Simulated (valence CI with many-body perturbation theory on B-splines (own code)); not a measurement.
**Db⁸³⁺: input, log and results**

Computed by valence CI with perturbative core correlation (CI+MBPT): four valence electrons over a frozen Dirac-Fock core [Ar], a basis of 5 s, 5 p, 3 d, 3 f functions for each j, with the one-electron correlation potential Σ1 (screened to all orders), the two-electron term Σ2, the three-electron term Σ3, Breit, model QED; selected single and double excitations, second order for the rest, scaled by the run's own slope (own B-spline code, finite nucleus).

Command, and the settings that its task file holds:

```sh
python run_cv.py task.json out
```

```
atom Db  Z=105  mass_number=268  rms_radius_fm=5.9599
core [Ar]
valence 3d4
avg = 1
basis = S
breit = 1
cap = 10000
capref = 1200
cscale = 1
de = 0.0
dress = 0
eps = 2e-08
extrap = 1
h = 0.27
hh = 1
l2 = 3
lcore = 6
maxit = 60
n2 = 5
natural = 0
nlev = 20
nno = [2, 2, 1, 1, 0]
nroot = 26
nsp = [3, 3, 2, 2, 0]
pt2 = 1
qed = 1
rpa = 1
s1 = 1
s2 = 1
s3 = 1
screen = 1
tol = 2e-05
whole = 1
```

It took 11 s on 1 thread of Arm Neoverse V1, on a shared host.

Log. The first blocks belong to the next ion, which gives the ionisation energy. Fields: 2J, parity (1 odd), roots, reference size, generating configurations, candidates as configurations/state functions, variational space P, stored matrix elements, Davidson steps; e2 is the range of second-order energies in hartree. The first line gives the box (bohr), its intervals, the orbitals and the steps of their self-consistent field. Window is the range of levels sought, series limit the energy at which the first omitted orbital would enter, core excitation an estimate of the first excitation out of the core, left out the lowest levels not solved, and shifts from estimates the range by which levels moved from their first estimate, all in cm⁻¹.

```
rmax 1.4 intervals 53 orbitals 27 references ['3d4', '3d3 4s', '3d3 4p'] scf 2 t 0.7
2J=3 par=0 roots 2 ref 27 generators 2 cand 367/838 P 265/618 nnz 0 it 0
2J=3 par=0 roots 2 ref 27 generators 3 cand 118/247 P 319/757 nnz 0 it 0
   second order: generators 4 cand 64/108 e2 -0.00000 -0.00000
reference levels 556, estimated 5, window 3142656 1/cm; series limit 63841489, core excitation 3928320
2J=0 par=0 roots 1 ref 17 generators 2 cand 375/710 P 198/264 nnz 0 it 0
2J=0 par=0 roots 1 ref 17 generators 2 cand 348/653 P 222/327 nnz 0 it 0
   second order: generators 3 cand 505/979 e2 -0.00000 -0.00000
2J=2 par=0 roots 1 ref 36 generators 1 cand 221/989 P 254/1128 nnz 0 it 0
2J=2 par=0 roots 1 ref 36 generators 3 cand 308/1197 P 328/1511 nnz 0 it 4
   second order: generators 3 cand 234/814 e2 -0.00000 -0.00000
2J=8 par=0 roots 1 ref 42 generators 1 cand 185/1160 P 256/1377 nnz 0 it 4
2J=8 par=0 roots 1 ref 42 generators 3 cand 290/1643 P 318/1845 nnz 0 it 4
   second order: generators 3 cand 228/1175 e2 -0.00000 -0.00000
2J=4 par=0 roots 1 ref 51 generators 2 cand 407/2355 P 263/1540 nnz 0 it 4
2J=4 par=0 roots 1 ref 51 generators 3 cand 320/1770 P 329/2077 nnz 0 it 4
   second order: generators 3 cand 254/1233 e2 -0.00000 -0.00000
2J=6 par=0 roots 1 ref 49 generators 2 cand 394/2440 P 243/1513 nnz 0 it 4
2J=6 par=0 roots 1 ref 49 generators 3 cand 314/1881 P 308/2051 nnz 0 it 4
   second order: generators 3 cand 249/1343 e2 -0.00000 -0.00000
left out: unestimated 5912305, estimated none, shifts from estimates -101 to 0
operators 0.8
```

The Davidson iterations converged. The settings are bad on purpose, so the numbers may not be properties of the ion.

No measured spectrum was set against this ion. As an estimate, large intervals hold to a few tenths of a per cent, small ones and those within an open d or f shell to about a per cent. The list stops below the first excitations out of the core. Only levels of the ground parity were solved; by the run's estimate the other parity begins above the list, which can be wrong where configurations are misplaced.

```
Valence energy                            : -1818.093 hartree
Ionisation energy                         : 12037 eV (NIST: 12040 ± 190 eV (theoretical))
Reference configurations for the orbitals : 3d4, 3d3 4s, 3d3 4p
Radial orbitals                           : 27
Box radius                                : 1.364 bohr
Largest variational space                 : 2077
Lowest levels                             : (3d3/2^4) J=0 0.00, (3d3/2^3 3d5/2) J=1 2909.6, (3d3/2^3 3d5/2) J=4 3031.8, (3d3/2^3 3d5/2) J=2 3110.5 × 10³ cm⁻¹
```

Levels are named by their leading jj configuration (3d3/2^4 stands for four electrons in 3d with j = 3/2), which in mixed levels can hold well under half, so a name can repeat and another be missing.
